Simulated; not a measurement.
Total energies of Al(NHMe2)H3 (C₂H₁₀AlN) from the program at PBE0-D4/def2-TZVP, gas phase (1 Eh = 27.2114 eV = 2625.5 kJ/mol). The reference geometry is relaxed at r2SCAN-D4/def2-SVP.

```
                 state                       geometry  energy (Eh)
      charge 0 singlet                      reference   -379.18606
      charge 1 doublet                      reference   -378.83115
      charge 1 doublet  relaxed at r2SCAN-D4/def2-SVP   -378.86908
free Al atom (doublet)                              –   -242.24894
 free N atom (quartet)                              –    -54.54382
 free C atom (triplet)                              –    -37.80537
 free H atom (doublet)                              –     -0.50104
```

Work out the vertical ionisation energy to the doublet.

E(charge 1 doublet) − E(charge 0 singlet) = -378.83115 − (-379.18606) = 0.35491 Eh = 9.66 eV. For comparison, −ε of the highest occupied level is 7.35 eV at this level, 2.31 eV less.

How much does the charge 1 doublet relax, and what is the adiabatic ionisation energy?

Relaxation: -378.83115 − (-378.86908) = 0.03793 Eh = 1.03 eV. Adiabatic ionisation energy: 0.31698 Eh = 8.63 eV, without zero-point energy. 

What is the binding energy per atom against free atoms?

Atoms: 1 × (-242.24894) + 1 × (-54.54382) + 2 × (-37.80537) + 10 × (-0.50104) = -377.41390 Eh. Binding: -377.41390 − (-379.18606) = 1.77216 Eh = 48.22 eV, or 3.44 eV for each of 14 atoms (no zero-point energy, no counterpoise term).

Cost: 3 timed runs behind this (PBE0-D4/def2-TZVP single point; inputs of 14 atoms) took 1.8 to 6 s of wall time each, on 4 threads of Arm Neoverse V2. Launch command: `dft run in.yaml --threads 4 --pin off --events-out ev --progress --plain --max-ram 3916MiB`. The hosts were shared, so the times are rough. The program was a development build.
